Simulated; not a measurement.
Pu44+, configuration [Kr] 4d10 4f4. Calculated with a radial shooting solver on a logarithmic mesh with Libxc functionals: Dirac Kohn-Sham, relativistic LDA (MacDonald-Vosko exchange, VWN5 correlation), spin-unpolarised, spherical densities, finite nucleus; open shells fill j = l - 1/2 first; Fermi nuclear charge, rms radius 5.8948 fm.

Radial electron density D(r) = 4 pi r^2 rho(r):

r (bohr),D(r) (e/bohr)
0.001013,25.74
0.001298,35.14
0.001676,47.63
0.002165,63.19
0.002797,81.59
0.003613,101.8
0.004668,121.6
0.005981,137.2
0.007726,145.9
0.009981,144.9
0.01289,136.3
0.01665,128.7
0.02151,133.6
0.02779,154.9
0.03561,177.6
0.046,179.6
0.05942,158.3
0.07676,149.0
0.09915,168.2
0.1281,165.5
0.1641,116.7
0.212,86.66
0.2739,97.13
0.3538,76.11
0.457,28.56
0.5903,4.446
0.7564,0.2685
0.9771,0.004150

D(r) has 4 maxima, at r = 0.00857, 0.0411, 0.112, 0.281 bohr, and minima at 0.0176, 0.0726, 0.212 bohr, inside which lie 2.08, 10.95, 29.79 electrons.

Timing: the calculation behind this took 0.12 s of wall time on one thread (processor not recorded).
